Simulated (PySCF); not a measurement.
At⁶⁹⁺: ionisation energy

At⁶⁹⁺ [Ne] 3s2 3p4 [3p1/2^2 3p3/2^2, M_J = 2] → At⁷⁰⁺ [Ne] 3s2 3p3 [3p1/2^2 3p3/2^1, M_J = 3/2], as a difference of total energies. All numbers are calculated (PySCF 2.14, the two-component X2C-1e Hamiltonian, in an uncontracted even-tempered set (17 s from 25 bohr⁻², ratio 2.4; 15 p from 32 bohr⁻², ratio 2.4; 4 d from 110 bohr⁻², ratio 2.6; 4 f from 170 bohr⁻², ratio 2.6)). Correlated levels: 1s2 frozen; the 50 highest virtual spinors dropped. "Screened" scales the spin-orbit matrix elements by Boettger's factors to mimic the two-electron term; Breit and QED terms are absent.

```tsv
method	ionisation energy (eV)
GHF (spin-free)	8511.9
GMP2 (spin-free)	8513.4
GHF (screened spin-orbit)	8337.0
GMP2 (screened spin-orbit)	8337.6
```

Breit and QED terms and the two-electron picture change are absent.

The spin-free rows relax to the high-spin LS determinant and lack the spin-orbit shift.

The labels give the starting determinants; with spin-orbit coupling the two ends relaxed to ⟨J²⟩ = 6.00, ⟨L²⟩ = 3.36, ⟨S²⟩ = 1.43 and ⟨J²⟩ = 3.75, ⟨L²⟩ = 2.66, ⟨S²⟩ = 1.50.

For comparison: 8330 ± 50 eV (theoretical estimate listed by NIST; NIST Atomic Spectra Database, ionization energies).
